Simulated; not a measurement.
Cm, 96 electrons, occupied as [Rn] 5f7 6d1 7s2. Method: Dirac Kohn-Sham, BLYP, spin-unpolarised, spherical densities, point nucleus; open shells are shared between the two j in proportion to 2j + 1; computed with a radial shooting solver on a logarithmic mesh with Libxc functionals.

Normalised radial functions P(r) = r R(r) (large component), r in bohr:

| r | 6p3/2 | 7s1/2 | 6d3/2 |
|---|---|---|---|
| 0.002216 | 0.0059 | 0.0365 | 0.0001 |
| 0.003051 | 0.0103 | 0.0409 | 0.0003 |
| 0.004202 | 0.0177 | 0.0434 | 0.0005 |
| 0.005787 | 0.0297 | 0.0423 | 0.0011 |
| 0.007969 | 0.0485 | 0.0351 | 0.0024 |
| 0.01097 | 0.0755 | 0.0194 | 0.0050 |
| 0.01511 | 0.1104 | -0.0055 | 0.0103 |
| 0.02081 | 0.1463 | -0.0360 | 0.0205 |
| 0.02866 | 0.1656 | -0.0606 | 0.0387 |
| 0.03947 | 0.1386 | -0.0597 | 0.0668 |
| 0.05436 | 0.0379 | -0.0173 | 0.1010 |
| 0.07485 | -0.1192 | 0.0535 | 0.1234 |
| 0.1031 | -0.2253 | 0.0904 | 0.0997 |
| 0.142 | -0.1276 | 0.0258 | 0.0033 |
| 0.1955 | 0.1620 | -0.0968 | -0.1270 |
| 0.2692 | 0.3142 | -0.1024 | -0.1653 |
| 0.3708 | 0.0237 | 0.0707 | -0.0166 |
| 0.5106 | -0.4126 | 0.1762 | 0.2079 |
| 0.7031 | -0.3341 | -0.0069 | 0.2446 |
| 0.9683 | 0.3041 | -0.2541 | -0.0093 |
| 1.333 | 0.8309 | -0.1923 | -0.3641 |
| 1.836 | 0.8184 | 0.1668 | -0.5827 |
| 2.529 | 0.4741 | 0.5008 | -0.5943 |
| 3.483 | 0.1705 | 0.5782 | -0.4681 |
| 4.796 | 0.0357 | 0.4200 | -0.2964 |
| 6.605 | 0.0038 | 0.1992 | -0.1466 |
| 9.096 | 0.0002 | 0.0578 | -0.0528 |
| 12.53 | 0.0000 | 0.0092 | -0.0127 |

6p3/2: eigenvalue -22.933 eV, 4 radial nodes at r = 0.0591, 0.165, 0.377, 0.845 bohr, <r> = 1.76 bohr, 90 % of the charge inside 2.56 bohr. 7s1/2: eigenvalue -4.417 eV, 6 radial nodes at r = 0.0142, 0.0591, 0.152, 0.332, 0.698, 1.61 bohr, <r> = 3.83 bohr, 90 % of the charge inside 5.65 bohr. 6d3/2: eigenvalue -2.239 eV, 3 radial nodes at r = 0.143, 0.379, 0.960 bohr, <r> = 3.06 bohr, 90 % of the charge inside 4.94 bohr.

Cost: the calculation behind this took 0.26 s of wall time on one thread (processor not recorded).
